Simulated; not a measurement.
Results of a calculation; reference values are marked as such.
Species: Pm V. Configuration: [Xe] 4f3. Code: a radial shooting solver on a logarithmic mesh with Libxc functionals. Model: scalar-relativistic Kohn-Sham, PBE, spin-unpolarised, spherical densities, finite nucleus; Fermi nuclear charge, rms radius 4.962 fm.

Local quantities along the radius. ELF = 1/(1 + alpha^2) is the electron localisation function; alpha = (tau - tau_W)/tau_unif compares the Pauli kinetic energy density with that of the uniform gas. tau is taken from the large components.

```
   r/bohr * ELF (the largest magnitude, 0.999, reaches the edge; | marks zero)
 0.001109 |                                                      *
 0.001491 |                                                      *
 0.002004 |                                                      *
 0.002694 |                                                      *
 0.003622 |                                                      *
  0.00487 |                                                      *
 0.006548 |                                                      *
 0.008803 |                                                      *
  0.01184 |                                                     *
  0.01591 |                                                 *
  0.02122 |                                      *
  0.02853 |                     *
  0.03836 |                  *
  0.05158 |                               *
  0.06935 |                                        *
  0.09324 |                                *
   0.1254 |                  *
   0.1685 |                            *
   0.2266 |                                        *
   0.3046 |                         *
   0.4096 |             *
   0.5507 |                                      *
   0.7404 |                                 *
   0.9954 |               *
    1.338 |                              *
    1.799 |                                        *
    2.419 |                        *
    3.252 | *
    4.373 *
```

On this mesh the ELF has minima near r = 0.033, 0.13, 0.35, 1.00 bohr, which separate the shells, and maxima near 0.069 (0.75), 0.23 (0.75), 0.64 (0.74), 1.8 (0.75).

The run behind this took 0.12 s on one thread of Arm Neoverse V2. The host was shared with other jobs.
